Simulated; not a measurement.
C2H5FSSi can be A, `F/C=C(\[SiH3])S`, or B, `C[Si@H]1S[C@H]1F`.

Gas-phase electronic energies from the program, PBE0-D4/def2-TZVP geometries. CCSD(T)/CBS adds triple-zeta CCSD(T) − MP2 to the extrapolated MP2 energy (def2 sets, frozen cores). DFT in def2-TZVPP. B3LYP here is the variant with VWN-RPA as its local correlation; programs differ in this. One conformer a species, not always the lowest.

A:

Z-matrix (Å, degrees):
```
Si
C 1 1.878
H 1 1.483 2 110.2
H 1 1.483 2 110.2 3 -121.3
H 1 1.485 2 107.2 3 119.3
C 2 1.325 1 120.3 3 62.3
S 2 1.753 1 116.1 3 -117.6
F 6 1.344 2 120.5 1 -0.0
H 6 1.085 2 127.5 1 -180.0
H 7 1.346 2 98.1 1 179.2
```

B:

```xyz
10

C    -1.3749   -0.2382    0.7136
Si    0.4494   -0.3622    0.4182
S     1.1649   -1.1866   -1.3752
C     1.1890    0.6118   -0.9754
F     0.3661    1.3795   -1.7583
H    -1.7810   -1.1965    1.0446
H    -1.8761    0.0547   -0.2102
H    -1.5853    0.5071    1.4851
H     1.2560   -0.5995    1.6384
H     2.1918    1.0298   -0.9807
```

(1) Which is lower in electronic energy at CCSD(T)/CBS, and by how much? (An estimate is asked.)

(2) Give E(B) − E(A) in kJ/mol with CCSD(T)/def2-TZVPP, B2PLYP, PBE0-D4, HF/def2-TZVPP, MP2/def2-TZVPP, B3LYP, r2SCAN-D4. (Best estimate.)

Largest T1 diagnostic: 0.013.

Answers

(1) The program gave: B, by 112.0 kJ/mol.

(2) Computed: CCSD(T)/def2-TZVPP -104.5, B2PLYP -106.5, PBE0-D4 -124.1, HF/def2-TZVPP -86.8, MP2/def2-TZVPP -117.1, B3LYP -102.0, r2SCAN-D4 -121.4. None reverses the order clearly.

In def2-TZVPP, CCSD(T) changes the Hartree–Fock value by −17.7 kJ/mol (the triples alone add −1.1 kJ/mol) and MP2 changes it by −30.3 kJ/mol. From PBE to PBE0 (25 % exact exchange), in def2-TZVPP and without D4, E(B) − E(A) moves by −4.5 kJ/mol.

Wall-clock times of runs on species here (10 atoms): PBE0-D4/def2-TZVPP single point (2 runs), 2.6 to 2.8 s each; r2SCAN-D4/def2-TZVPP single point (2 runs), 3.9 to 4.3 s each; PBE0-D4/def2-TZVP relaxation (2 runs), 21 to 29 s each; CCSD(T)/def2-TZVPP single point (2 runs), 1.7 to 2 min each. They ran on 4 threads of Arm Neoverse V2. The hosts were shared, so the times are rough. The program was a development build.
